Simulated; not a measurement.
Reactions of CH₇AlBFGe (`C[B]([GeH3])[AlH][F]`).

Computed with an electronic-structure code on PBE0-D4/def2-TZVP structures; ΔE is electronic, products minus reactants. CCSD(T)/CBS adds triple-zeta CCSD(T) − MP2 to the extrapolated MP2 energy (def2 sets, frozen cores). This one scheme is used for every species. Functionals use def2-TZVPP. B3LYP here is the variant with VWN-RPA as its local correlation; programs differ in this. For Ge outer-core shells are correlated without core-valence functions, which leaves a few kJ/mol of doubt a bond. Scalar relativity is left out up to krypton. Each species was taken in one conformer, which may not be the lowest.

| reaction | CCSD(T)/CBS(def2) (kcal/mol) |
| --- | --- |
| `C[B]([GeH3])[AlH][F]` + `CF` → `[F][AlH][F]` + `C[B](C)[GeH3]` | -76.9 |
| `C[B]([GeH3])[AlH][F]` + `CNC` → `C[N](C)[AlH][F]` + `C[BH][GeH3]` | ? |
| `C[B]([GeH3])[AlH][F]` + `OC(F)(F)F` → `FC(F)(F)[O][GeH3]` + `C[BH][AlH][F]` | -7.0 |
| `C[B]([GeH3])[AlH][F]` + `[CH3][Zn][NH2]` → `[NH2][Zn][AlH][F]` + `C[B](C)[GeH3]` | -19.6 |
| `C[B]([GeH3])[AlH][F]` + `CB(O)F` → `O[B](F)[AlH][F]` + `C[B](C)[GeH3]` | ? |
| `C[B]([GeH3])[AlH][F]` + CH₃OH → `C[BH][GeH3]` + `C[O][AlH][F]` | -39.4 |
| `C[B]([GeH3])[AlH][F]` + `[AlH3]` → `C[B]([AlH2])[GeH3]` + `[F][AlH2]` | -0.4 |
| `C[B]([GeH3])[AlH][F]` + `CC(=N)N` → `C[B](C)[GeH3]` + `N=[C](N)[AlH][F]` | -12.9 |
| `C[B]([GeH3])[AlH][F]` + CH₄ → `C[B](C)[GeH3]` + `[F][AlH2]` | -6.4 |
| `C[B]([GeH3])[AlH][F]` → `[CH3][AlH][B](F)[GeH3]` | ? |

(1) Fill in the missing values. (Estimate.)

Largest T1 diagnostic: 0.016, for `[NH2][Zn][AlH][F]`.

## Answers

(1) The program gave: `C[B]([GeH3])[AlH][F]` + `CNC` → `C[N](C)[AlH][F]` + `C[BH][GeH3]`: -28.8 kcal/mol; `C[B]([GeH3])[AlH][F]` + `CB(O)F` → `O[B](F)[AlH][F]` + `C[B](C)[GeH3]`: +2.2 kcal/mol; `C[B]([GeH3])[AlH][F]` → `[CH3][AlH][B](F)[GeH3]`: +18.7 kcal/mol.

Wall times of runs on species here (4 to 13 atoms): PBE0-D4/def2-TZVPP single point (23 runs), 0.25 to 6 s each; PBE0-D4/def2-TZVP relaxation (23 runs), 0.85 s to 1.7 min each; CCSD(T)/def2-TZVPP single point (21 runs), 0.55 s to 6.9 min each; PBE0-D4/def2-TZVP vibrational analysis (21 runs), 1.7 s to 4.2 min each. They ran on 2 to 4 threads of various AMD EPYC and Arm Neoverse processors (where recorded). Some hosts were shared, and the program was a development build.
